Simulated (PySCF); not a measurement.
## Structure elucidation problem

An unknown has the formula C₅H₅ClF₄. Its calculated NMR data are:

¹H NMR (500 MHz, computed): δ 6.19 (m, 1H), 4.34 (d, 2H), 3.53 (m, 2H).

¹³C{¹H} NMR (computed): δ 172.1 (C), 134.5 (C), 117.4 (CH), 43.5 (CH2), 40.6 (CH2).

Method: geometry: GFN2-xTB, GIAO PBE0/pcSseg-1 shieldings, in PySCF 2.14.0 with density-fitted response routines (averaged over atoms made equivalent by symmetry, fast rotation or ring inversion, no solvent model, one computed conformer, relativity neglected).

Scale: ¹H and ¹³C against TMS (reference shieldings calculated alike).

Task: Propose a structure and justify it.

Result: 
- The formula gives 1 degree of unsaturation (no ring in the answer).
- 5 carbon signals for 5 carbons: no two carbons are equivalent.
- Carbon types of the structure: 2 × C, 1 × CH, 2 × CH2, which accounts for all hydrogens.
- δC 172.1: fully substituted alkene carbon.
- δC 134.5: CF3 carbon; 3 electronegative neighbours deshield it.
- δC 117.4: alkene CH; an sp2 carbon of a C=C bond.
- δC 43.5: allylic sp3 CH2 bonded to Cl; deshielded by the electronegative neighbour.
- δC 40.6: allylic sp3 CH2; aliphatic region, no heteroatom directly attached.
- δH 6.19: hydrogen on an alkene CH; attached to an sp2 carbon and in the plane of the double bond.
- δH 4.34: hydrogen on an allylic sp3 CH2 bonded to Cl; its carbon carries Cl, hence the downfield position.

The compound is `F/C(=C/CCl)CC(F)(F)F`.

This is the structure that produced the data.

Carbons that carry Cl, above all several Cl atoms, come out too deshielded, partly because spin–orbit coupling is missing. Splittings by ¹⁹F in the carbon and heteronuclear signals aren't shown, as no couplings were computed. Shifts are as computed. Against solution values, carbons near 30 ppm lie about +3 ppm off and those near 130 ppm about +5 ppm; carbons on Cl a further +6 ppm. Of 1211 compounds with measured shifts, 218 miss one by over three times the rms of a fit or turn the order of signals round; such compounds aren't used in these exercises. Multiplicities follow the n + 1 count of equivalent neighbours, as no J values were calculated; m marks all less simple cases, F and P coupling included.

Time and hardware: the PBE0/pcSseg-1 NMR shielding run behind this (15 atoms in its input) took 36 s (wall time) on one thread of Arm Neoverse V1, with a peak memory of 0.89 GiB. The host was shared with other jobs, which can slow a run.
